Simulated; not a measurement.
The numbers below are computed, except where a source is named.
The mean radii <r> (bohr) of the occupied orbitals of an atom or ion are listed with their occupations. Code: a radial shooting solver on a logarithmic mesh with Libxc functionals. Model: Dirac Kohn-Sham, exchange-only B88, spin-unpolarised, spherical densities, finite nucleus; Fermi nuclear charge, rms radius of each element as measured or else 0.836 A^(1/3) + 0.57 fm.

| orbital | occ. | <r> |
|---|---|---|
| 1s1/2 | 2 | 0.01070 |
| 2s1/2 | 2 | 0.04394 |
| 2p1/2 | 2 | 0.03454 |
| 2p3/2 | 4 | 0.04705 |
| 3s1/2 | 2 | 0.1157 |
| 3p1/2 | 2 | 0.1074 |
| 3p3/2 | 4 | 0.1297 |
| 3d3/2 | 4 | 0.1108 |
| 3d5/2 | 6 | 0.1171 |
| 4s1/2 | 2 | 0.2486 |
| 4p1/2 | 2 | 0.2445 |
| 4p3/2 | 4 | 0.2858 |
| 4d3/2 | 4 | 0.2778 |
| 4d5/2 | 6 | 0.2891 |
| 4f5/2 | 6 | 0.2691 |
| 4f7/2 | 8 | 0.2744 |
| 5s1/2 | 2 | 0.4951 |
| 5p1/2 | 2 | 0.5050 |
| 5p3/2 | 4 | 0.5855 |
| 5d3/2 | 4 | 0.6222 |
| 5d5/2 | 6 | 0.6463 |
| 6s1/2 | 2 | 0.9839 |
| 6p1/2 | 2 | 1.039 |
| 5f5/2 | 6 | 0.7474 |
| 5f7/2 | 3 | 0.7612 |
| 6p3/2 | 4 | 1.198 |
| 7p1/2 | 1 | 1.935 |

Name the element and its charge. Open shells, if any, fill j = l - 1/2 first.

Answer. Z = 107, bohrium, charge +11: Bh11+ in [Rn] 5f9 7p1. The 1s radius gives Z: for a bare nucleus <r> = (2 gamma + 1)/(2Z) with gamma = sqrt(1 - (Z/c)^2), 0.01051 bohr for Z = 107, and screening makes it slightly larger (0.01070 here). The occupations add up to 96, and the charge is Z minus that.

The calculation behind this took 0.23 s on one thread (processor not recorded).
